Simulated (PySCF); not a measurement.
Isomers of C5H12O2Si, one conformer each; single-point electronic energies without zero-point terms and without any empirical dispersion term.

Level: PBE0/pcSseg-1 in PySCF, non-relativistic, each on one gas-phase PBE0-D3(BJ)/def2-SVP geometry that isn't relaxed in the solvent. The solvent is an IEF-PCM continuum (cavity from Bondi-type radii × 1.2). Specific hydrogen bonds and non-electrostatic terms are outside this model.

```
            isomer  relative energy, gas (kJ/mol)  dipole (D)
`C1CO[SiH](OC1)CC`                            0.0        1.28
 `CCO[Si@H]1CCCO1`                            7.9        0.73
```

Q: How do the relative energies look in chloroform (ε = 4.711)?

A: 
```csv
isomer,"relative energy, solvent (kJ/mol)",E(solvent) − E(gas) (kJ/mol),dipole in solvent (D)
`C1CO[SiH](OC1)CC`,0.0,-12.5,1.56
`CCO[Si@H]1CCCO1`,7.9,-12.6,0.87
```

The order is unchanged. Conformers: `[CH3:1][CH2:2][SiH:3]1[O:4][CH2:5][CH2:6][CH2:7][O:8]1` with C1–C2–Si3–O4 58°, C2–Si3–O4–C5 -150°, Si3–O4–C5–C6 48°, O4–C5–C6–C7 -59°, C5–C6–C7–O8 58°; `[CH3:1][CH2:2][O:3][Si@H:4]1[CH2:5][CH2:6][CH2:7][O:8]1` with C1–C2–O3–Si4 -161°, C2–O3–Si4–C5 179°, O3–Si4–C5–C6 93°, Si4–C5–C6–C7 37°, C5–C6–C7–O8 -38°, C6–C7–O8–Si4 19°. The gains span 0.1 kJ/mol, the gas-phase energies 7.9 kJ/mol.

Run times: 4 timed runs behind this (PBE0/pcSseg-1 NMR shielding; inputs of 20 atoms) needed 34 to 45 s of wall time each, on one thread of AMD EPYC 7R43 or Arm Neoverse V1. The hosts were shared with other jobs.
